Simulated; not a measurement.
Nudged elastic band run: BFH5NOS

input.yaml

```yaml
crystal:
  periodic: [false, false, false]
  atoms:
    - { symbol: B, position_ang: [0.142535, -0.536504, 0.220003] }
    - { symbol: "N", position_ang: [0.255804, -0.291817, 1.630398] }
    - { symbol: H, position_ang: [-0.564564, -0.274082, 2.232528] }
    - { symbol: H, position_ang: [1.085519, -0.621156, 2.120717] }
    - { symbol: F, position_ang: [1.225353, -1.00647, -0.434262] }
    - { symbol: O, position_ang: [-0.972251, -0.266306, -0.532763] }
    - { symbol: H, position_ang: [-1.643461, 0.236312, -0.023862] }
    - { symbol: S, position_ang: [-1.661021, 2.607068, 1.136967] }
    - { symbol: H, position_ang: [-1.181152, 3.012639, -0.067466] }
    - { symbol: H, position_ang: [-0.494762, 1.967817, 1.45704] }
basis:
  gaussian: { orbitals: "6-31G*" }
hamiltonian:
  xc: pbe
neb:
  order_check: false
  images: 7
  f_tol: 0.05
  max_iterations: 60
  spring: 0.1
  final_atoms:
    - { symbol: B, position_ang: [-0.20287207, 0.42968592, 0.21396575] }
    - { symbol: "N", position_ang: [0.13978069, 0.16973036, 1.8317185] }
    - { symbol: H, position_ang: [-0.6936321, 0.33872382, 2.40846145] }
    - { symbol: H, position_ang: [0.44162953, -0.80564781, 1.97367613] }
    - { symbol: F, position_ang: [1.00649712, 0.16543915, -0.42282106] }
    - { symbol: O, position_ang: [-1.27892038, -0.4795924, 0.01861226] }
    - { symbol: H, position_ang: [-1.6108812, -0.37859393, -0.89277772] }
    - { symbol: S, position_ang: [-0.59853638, 2.32924536, 0.03003795] }
    - { symbol: H, position_ang: [-1.89616662, 2.25580406, 0.43152522] }
    - { symbol: H, position_ang: [0.8851014, 0.80270647, 2.14690151] }
  initial_path:
    images:
      - { positions_ang: [[0.142535, -0.536504, 0.220003], [0.255804, -0.291817, 1.630398], [-0.564564, -0.274082, 2.232528], [1.085519, -0.621156, 2.120717], [1.225353, -1.00647, -0.434262], [-0.972251, -0.266306, -0.532763], [-1.643461, 0.236312, -0.023862], [-1.661021, 2.607068, 1.136967], [-1.181152, 3.012639, -0.067466], [-0.494762, 1.967817, 1.45704]] }
      - { positions_ang: [[0.08780441, -0.42048858, 0.16872863], [0.1844059, -0.21706721, 1.70096458], [-0.65308848, -0.24042168, 2.29221304], [1.03540987, -0.41631023, 2.19374028], [1.1797106, -0.81260706, -0.49237188], [-1.05581513, -0.19026377, -0.56590972], [-1.70854656, -0.0066171, -0.12026979], [-1.27014692, 2.46344877, 1.007355], [-1.22311689, 2.90680774, 0.03163555], [-0.38461679, 1.76102012, 1.52321432]] }
      - { positions_ang: [[0.03307381, -0.30447315, 0.11745425], [0.1130078, -0.14231743, 1.77153115], [-0.74161297, -0.20676137, 2.35189807], [0.98530073, -0.21146446, 2.26676356], [1.13406819, -0.61874412, -0.55048175], [-1.13937926, -0.11422154, -0.59905644], [-1.77363213, -0.2495462, -0.21667758], [-0.87927284, 2.31982954, 0.877743], [-1.26508178, 2.80097648, 0.1307371], [-0.27447157, 1.55422324, 1.58938864]] }
      - { positions_ang: [[-0.02165678, -0.18845773, 0.06617988], [0.0416097, -0.06756764, 1.84209773], [-0.83013745, -0.17310105, 2.41158311], [0.9351916, -0.00661869, 2.33978683], [1.08842579, -0.42488118, -0.60859163], [-1.22294339, -0.0381793, -0.63220317], [-1.83871769, -0.4924753, -0.31308537], [-0.48839876, 2.1762103, 0.74813101], [-1.30704666, 2.69514523, 0.22983865], [-0.16432636, 1.34742637, 1.65556296]] }
      - { positions_ang: [[-0.07638737, -0.07244231, 0.0149055], [-0.02978839, 0.00718214, 1.91266431], [-0.91866193, -0.13944073, 2.47126815], [0.88508247, 0.19822708, 2.41281011], [1.04278338, -0.23101824, -0.6667015], [-1.30650752, 0.03786293, -0.66534989], [-1.90380326, -0.7354044, -0.40949316], [-0.09752468, 2.03259107, 0.61851901], [-1.34901155, 2.58931397, 0.32894019], [-0.05418115, 1.14062949, 1.72173728]] }
      - { positions_ang: [[-0.10800855, 0.05308975, 0.06467056], [0.01260388, 0.0478192, 1.89242786], [-0.86240447, -0.0198996, 2.45556648], [0.77421924, -0.05274164, 2.30302662], [1.03371182, -0.13190389, -0.60573139], [-1.29961073, -0.0915009, -0.49435935], [-1.83057274, -0.64620179, -0.5303143], [-0.22277761, 2.10675464, 0.47139874], [-1.48580032, 2.50593649, 0.35458645], [0.18063949, 1.05614873, 1.82802834]] }
      - { positions_ang: [[-0.13962972, 0.17862181, 0.11443562], [0.05499615, 0.08845625, 1.8721914], [-0.80614702, 0.09964154, 2.4398648], [0.663356, -0.30371036, 2.19324312], [1.02464025, -0.03278955, -0.54476128], [-1.29271395, -0.22086473, -0.32336881], [-1.75734223, -0.55699917, -0.65113544], [-0.34803053, 2.18091821, 0.32427848], [-1.62258908, 2.42255901, 0.38023271], [0.41546013, 0.97166798, 1.93431939]] }
      - { positions_ang: [[-0.17125089, 0.30415387, 0.16420069], [0.09738842, 0.12909331, 1.85195495], [-0.74988956, 0.21918268, 2.42416313], [0.55249277, -0.55467909, 2.08345963], [1.01556868, 0.0663248, -0.48379117], [-1.28581717, -0.35022856, -0.15237827], [-1.68411171, -0.46779655, -0.77195658], [-0.47328345, 2.25508178, 0.17715821], [-1.75937785, 2.33918153, 0.40587897], [0.65028076, 0.88718723, 2.04061045]] }
      - { positions_ang: [[-0.20287207, 0.42968592, 0.21396575], [0.13978069, 0.16973036, 1.8317185], [-0.6936321, 0.33872382, 2.40846145], [0.44162953, -0.80564781, 1.97367613], [1.00649712, 0.16543915, -0.42282106], [-1.27892038, -0.4795924, 0.01861226], [-1.6108812, -0.37859393, -0.89277772], [-0.59853638, 2.32924536, 0.03003795], [-1.89616662, 2.25580406, 0.43152522], [0.8851014, 0.80270647, 2.14690151]] }
```

Run as:

```bash
$ dft run input.yaml --threads 2 --pin off --max-ram 3072MiB --backend cpu --events-out ev --progress --plain --runs-dir out
```

Output, in part (warnings, iteration lines, the closing report on the highest movable image, with atoms numbered from 0):

```
NEB end point (image 0): max|allowed force component| = 2.723e-2 eV/Å (the criterion of neb.relax_end_points is 1.000e-2)
NEB end point (image 8): max|allowed force component| = 1.343e-2 eV/Å (the criterion of neb.relax_end_points is 1.000e-2)
NEB iter   1: max|band force component| = 3.587e1 eV/Å  barrier→ = 10.0291 eV  barrier← = 10.1118 eV  Δτ_max = 0.1981 Å  (255 SCF iters)
NEB iter   2: max|band force component| = 8.302e0 eV/Å  barrier→ = 3.2772 eV  barrier← = 3.3599 eV  Δτ_max = 0.2000 Å  (238 SCF iters)
NEB iter   3: max|band force component| = 3.998e0 eV/Å  barrier→ = 1.7888 eV  barrier← = 1.8715 eV  Δτ_max = 0.1998 Å  (237 SCF iters)
NEB iter   4: max|band force component| = 1.896e0 eV/Å  barrier→ = 1.0906 eV  barrier← = 1.1733 eV  Δτ_max = 0.1738 Å  (211 SCF iters)
NEB iter   5: max|band force component| = 1.898e0 eV/Å  barrier→ = 0.9962 eV  barrier← = 1.0789 eV  Δτ_max = 0.0945 Å  (198 SCF iters)
NEB iter   6: max|band force component| = 1.469e0 eV/Å  barrier→ = 0.9526 eV  barrier← = 1.0353 eV  Δτ_max = 0.0920 Å  (205 SCF iters)
NEB iter   7: max|band force component| = 9.624e-1 eV/Å  barrier→ = 0.7947 eV  barrier← = 0.8774 eV  Δτ_max = 0.0915 Å  (203 SCF iters)
NEB iter   8: max|band force component| = 6.658e-1 eV/Å  barrier→ = 0.6558 eV  barrier← = 0.7385 eV  CI = image 4  Δτ_max = 0.1767 Å  (202 SCF iters)
NEB iter   9: max|band force component| = 6.613e-1 eV/Å  barrier→ = 0.8079 eV  barrier← = 0.8905 eV  CI = image 4  Δτ_max = 0.0906 Å  (205 SCF iters)
NEB iter  10: max|band force component| = 7.224e-1 eV/Å  barrier→ = 0.8008 eV  barrier← = 0.8835 eV  CI = image 4  Δτ_max = 0.1796 Å  (205 SCF iters)
NEB iter  11: max|band force component| = 7.578e-1 eV/Å  barrier→ = 0.7903 eV  barrier← = 0.8730 eV  CI = image 4  Δτ_max = 0.1962 Å  (200 SCF iters)
NEB iter  12: max|band force component| = 8.826e-1 eV/Å  barrier→ = 0.8014 eV  barrier← = 0.8840 eV  CI = image 4  Δτ_max = 0.1966 Å  (198 SCF iters)
NEB iter  13: max|band force component| = 9.929e-1 eV/Å  barrier→ = 0.8503 eV  barrier← = 0.9329 eV  CI = image 4  Δτ_max = 0.1979 Å  (204 SCF iters)
NEB iter  14: max|band force component| = 9.311e-1 eV/Å  barrier→ = 0.9512 eV  barrier← = 1.0339 eV  CI = image 4  Δτ_max = 0.1963 Å  (213 SCF iters)
NEB iter  15: max|band force component| = 7.624e-1 eV/Å  barrier→ = 1.0235 eV  barrier← = 1.1062 eV  CI = image 4  Δτ_max = 0.1975 Å  (203 SCF iters)
NEB iter  16: max|band force component| = 4.274e-1 eV/Å  barrier→ = 1.0604 eV  barrier← = 1.1430 eV  CI = image 4  Δτ_max = 0.1965 Å  (205 SCF iters)
NEB iter  17: max|band force component| = 5.101e-1 eV/Å  barrier→ = 1.0117 eV  barrier← = 1.0944 eV  CI = image 4  Δτ_max = 0.0999 Å  (201 SCF iters)
NEB iter  18: max|band force component| = 6.531e-1 eV/Å  barrier→ = 0.9785 eV  barrier← = 1.0611 eV  CI = image 4  Δτ_max = 0.1988 Å  (199 SCF iters)
NEB iter  19: max|band force component| = 7.253e-1 eV/Å  barrier→ = 0.8723 eV  barrier← = 0.9550 eV  CI = image 4  Δτ_max = 0.1989 Å  (205 SCF iters)
NEB iter  20: max|band force component| = 5.344e-1 eV/Å  barrier→ = 0.8118 eV  barrier← = 0.8944 eV  CI = image 4  Δτ_max = 0.2000 Å  (215 SCF iters)
NEB iter  21: max|band force component| = 6.915e-1 eV/Å  barrier→ = 0.7969 eV  barrier← = 0.8795 eV  CI = image 4  Δτ_max = 0.0998 Å  (219 SCF iters)
NEB iter  22: max|band force component| = 5.971e-1 eV/Å  barrier→ = 0.7852 eV  barrier← = 0.8679 eV  CI = image 4  Δτ_max = 0.1001 Å  (202 SCF iters)
NEB iter  23: max|band force component| = 4.616e-1 eV/Å  barrier→ = 0.7814 eV  barrier← = 0.8640 eV  CI = image 4  Δτ_max = 0.1001 Å  (199 SCF iters)
NEB iter  24: max|band force component| = 3.370e-1 eV/Å  barrier→ = 0.7837 eV  barrier← = 0.8664 eV  CI = image 4  Δτ_max = 0.1001 Å  (198 SCF iters)
NEB iter  25: max|band force component| = 4.641e-1 eV/Å  barrier→ = 0.7806 eV  barrier← = 0.8633 eV  CI = image 4  Δτ_max = 0.0500 Å  (196 SCF iters)
NEB iter  26: max|band force component| = 2.987e-1 eV/Å  barrier→ = 0.7801 eV  barrier← = 0.8628 eV  CI = image 4  Δτ_max = 0.0502 Å  (203 SCF iters)
NEB iter  27: max|band force component| = 1.161e-1 eV/Å  barrier→ = 0.7799 eV  barrier← = 0.8626 eV  CI = image 4  Δτ_max = 0.1000 Å  (204 SCF iters)
NEB iter  28: max|band force component| = 8.908e-2 eV/Å  barrier→ = 0.7798 eV  barrier← = 0.8625 eV  CI = image 4  Δτ_max = 0.1004 Å  (198 SCF iters)
NEB iter  29: max|band force component| = 2.623e-1 eV/Å  barrier→ = 0.7798 eV  barrier← = 0.8624 eV  CI = image 4  Δτ_max = 0.0500 Å  (196 SCF iters)
NEB iter  30: max|band force component| = 1.700e-1 eV/Å  barrier→ = 0.7798 eV  barrier← = 0.8624 eV  CI = image 4  Δτ_max = 0.0500 Å  (196 SCF iters)
NEB iter  31: max|band force component| = 1.423e-1 eV/Å  barrier→ = 0.7798 eV  barrier← = 0.8625 eV  CI = image 4  Δτ_max = 0.0501 Å  (191 SCF iters)
NEB iter  32: max|band force component| = 4.802e-2 eV/Å  barrier→ = 0.7798 eV  barrier← = 0.8624 eV  CI = image 4  Δτ_max = 0.0000 Å  (391 SCF iters)
Total energy: -17836.97560736 eV, -655.4967632341 hartree
Atom 0 at    -0.176466    -0.005942     0.273064 Å, force     0.006901     0.001401    -0.000656 eV/Å
Atom 1 at     0.009306     0.042153     1.798869 Å, force    -0.009188    -0.004105    -0.000240 eV/Å
Atom 2 at    -0.763508    -0.365958     2.336472 Å, force     0.001004    -0.001136     0.000469 eV/Å
Atom 3 at     0.914030    -0.301351     2.139602 Å, force     0.001047     0.000816    -0.000770 eV/Å
Atom 4 at     0.943591    -0.198830    -0.456304 Å, force    -0.001470    -0.001692    -0.000329 eV/Å
Atom 5 at    -1.429181    -0.401293    -0.128216 Å, force     0.002161     0.000318     0.005695 eV/Å
Atom 6 at    -1.494897    -0.378731    -1.102195 Å, force    -0.001614    -0.000468    -0.003718 eV/Å
Atom 7 at    -0.212917     2.533624     0.503856 Å, force    -0.001270    -0.000262     0.002011 eV/Å
Atom 8 at    -1.561445     2.579128     0.682464 Å, force    -0.000427     0.000955    -0.000126 eV/Å
Atom 9 at    -0.036511     1.324701     1.691687 Å, force     0.002855     0.004172    -0.002336 eV/Å
Dipole moment:    -0.178746    -0.792253     0.406604 e Å
```

The run converged. The profile has 3 maxima (images 2, 4, 7) with wells between them (images 3, 6): this band takes more than one step, which may be the mechanism or a detour left from its start path. A structure lower than the first end lies on the path between it and the top, so the climb from that side starts below the end, which may itself be a saddle point or a shallow side well. The order of the stationary point at the top wasn't checked. The orbitals stay closed-shell, which can raise the energy where a bond breaks towards radicals; this wasn't checked here.

Final band (atoms are numbered from 1 in the order of the input):

```json
{"image": "0", "path coordinate (Å)": "0.00", "energy (eV)": "0.00", "S8–H10 (Å)": "1.37", "B1–S8 (Å)": "3.74", "N2–H10 (Å)": "2.39"}
{"image": "1", "path coordinate (Å)": "1.63", "energy (eV)": "0.07", "S8–H10 (Å)": "1.37", "B1–S8 (Å)": "4.18", "N2–H10 (Å)": "2.20"}
{"image": "2", "path coordinate (Å)": "3.27", "energy (eV)": "0.09", "S8–H10 (Å)": "1.37", "B1–S8 (Å)": "3.97", "N2–H10 (Å)": "2.19"}
{"image": "3", "path coordinate (Å)": "4.99", "energy (eV)": "-0.01", "S8–H10 (Å)": "1.36", "B1–S8 (Å)": "3.76", "N2–H10 (Å)": "2.64"}
{"image": "4", "path coordinate (Å)": "6.71", "energy (eV)": "0.78", "S8–H10 (Å)": "1.70", "B1–S8 (Å)": "2.55", "N2–H10 (Å)": "1.29"}
{"image": "5", "path coordinate (Å)": "7.88", "energy (eV)": "-0.04", "S8–H10 (Å)": "2.75", "B1–S8 (Å)": "1.96", "N2–H10 (Å)": "1.03"}
{"image": "6", "path coordinate (Å)": "9.01", "energy (eV)": "-0.06", "S8–H10 (Å)": "3.08", "B1–S8 (Å)": "1.94", "N2–H10 (Å)": "1.03"}
{"image": "7", "path coordinate (Å)": "10.36", "energy (eV)": "-0.04", "S8–H10 (Å)": "2.79", "B1–S8 (Å)": "1.95", "N2–H10 (Å)": "1.03"}
{"image": "8", "path coordinate (Å)": "11.76", "energy (eV)": "-0.08", "S8–H10 (Å)": "3.00", "B1–S8 (Å)": "1.95", "N2–H10 (Å)": "1.03"}
```

The run took 5.5 min on 2 threads of Arm Neoverse V2, with other jobs on the host, peak memory 0.13 GiB.
